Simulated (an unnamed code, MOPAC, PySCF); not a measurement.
Members of the series SiXY, Y = chloro; each row names its spin state. Gas-phase values, no solvent. One relaxed conformer stands for each flexible species; it need not be the lowest. Strings in code marks are SMILES.

Quantity: adiabatic spin-state energy, in kJ/mol. Semi-empirical values (MOPAC) are differences of heats of formation.

Level 1: HSE06/cc-pVTZ // PBE0-D3(BJ)/def2-TZVP (unnamed code)
Level 2: PBE-D3(BJ)/def2-TZVP // PBE0-D3(BJ)/def2-TZVP (PySCF)
Level 3: B3LYP/3-21G // PBE0-D3(BJ)/def2-TZVP (PySCF)
Level 4: PM6 // PBE0-D3(BJ)/def2-TZVP (MOPAC)

| species | level 1 | level 2 | level 3 | level 4 |
|---|---|---|---|---|
| `[SiH]Cl`: multiplicity 3 minus multiplicity 1 | [?] | 126.2 | [?] | 117.3 |
| `N[Si]Cl`: multiplicity 3 minus multiplicity 1 | [?] | [?] | 234.3 | [?] |
| `C=C[Si]Cl`: multiplicity 3 minus multiplicity 1 | 133.5 | 132.9 | 159.4 | [?] |
| `Cl[Si]Cl`: multiplicity 3 minus multiplicity 1 | 202.8 | 209.2 | 222.0 | 188.4 |
| `C#C[Si]Cl`: multiplicity 3 minus multiplicity 1 | 142.4 | 146.2 | 164.3 | 159.5 |
| `O[Si]Cl`: multiplicity 3 minus multiplicity 1 | 234.1 | 238.8 | 258.4 | [?] |
| `S[Si]Cl`: multiplicity 3 minus multiplicity 1 | [?] | 177.6 | 192.0 | 27.45 |
| `[SiH3][Si]Cl`: multiplicity 3 minus multiplicity 1 | 75.3 | 81.5 | 95.6 | 27.35 |

Question: Complete the blanks.

Answer: 
- `[SiH]Cl`: multiplicity 3 minus multiplicity 1, level 1: 120.9
- `[SiH]Cl`: multiplicity 3 minus multiplicity 1, level 3: 136.2
- `N[Si]Cl`: multiplicity 3 minus multiplicity 1, level 1: 215.7
- `N[Si]Cl`: multiplicity 3 minus multiplicity 1, level 2: 219.8
- `N[Si]Cl`: multiplicity 3 minus multiplicity 1, level 4: 173.1
- `C=C[Si]Cl`: multiplicity 3 minus multiplicity 1, level 4: 121.1
- `O[Si]Cl`: multiplicity 3 minus multiplicity 1, level 4: 214.7
- `S[Si]Cl`: multiplicity 3 minus multiplicity 1, level 1: 172.6
